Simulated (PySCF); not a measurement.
# Run times of cluster calculations

Single jobs in PySCF with density fitting, those on clusters of several parts including the runs of the parts alone, on shared hosts, each launched as `OMP_NUM_THREADS=1 python cluster_run.py task.json out`; times are rough.

```tsv
system (of a reaction: its main species)	parts or species	job	basis functions	threads × CPU	wall time	peak memory (GiB)
Ge2H3Cl2	1	EPR g and hyperfine tensors, B3LYP/IGLO-III on Cl, def2-TZVP-core on Ge, pcH-1 on H	284	1 × Arm Neoverse N1	5.8 min	1
phosphonium and CBF3N(-)	2	interaction energy with counterpoise and decomposition, PBE0-D3(BJ)/def2-SVPD	185	1 × Arm Neoverse N1	49 s	0.6
Ga+ and formate	2	NMR shieldings, PBE0/aug-pcSseg-2, charges and field gradients	258	1 × Arm Neoverse N1	55 s	0.84
Be2+ and water	2	CCSD(T) and MP2 interaction energies, CCSD(T) in aug-cc-pVDZ, MP2 up to aug-cc-pVQZ	252	1 × Arm Neoverse N1	14 s	0.39
SiGeH6N2	1	EPR g and hyperfine tensors, BHandHLYP/IGLO-III on N Si, def2-TZVP-core on Ge, pcH-1 on H	257	1 × Arm Neoverse N1	4 min	1
```

```tsv
system (of a reaction: its main species)	parts or species	job	basis functions	threads × CPU
CH4MgO2	4	reaction energy, RI-MP2/def2-TZVPD	188	1 × Arm Neoverse N1
chlorosilane and thioformaldehyde	2	interaction energy with counterpoise and decomposition, wB97M-D3(BJ)/def2-TZVPD, grids of densities and orbitals	217	1 × Arm Neoverse N1
AlH3O2	4	reaction energy, PBE0-D3(BJ)/def2-TZVPD	181	1 × Arm Neoverse N1
```

Problem. Estimate wall time and peak memory of the jobs in the second table.

Solution. CH4MgO2, reaction energy: 6.5 s, 0.43 GiB; chlorosilane and thioformaldehyde, interaction energy with counterpoise and decomposition: 79 s, 0.63 GiB; AlH3O2, reaction energy: 11 s, 0.59 GiB.
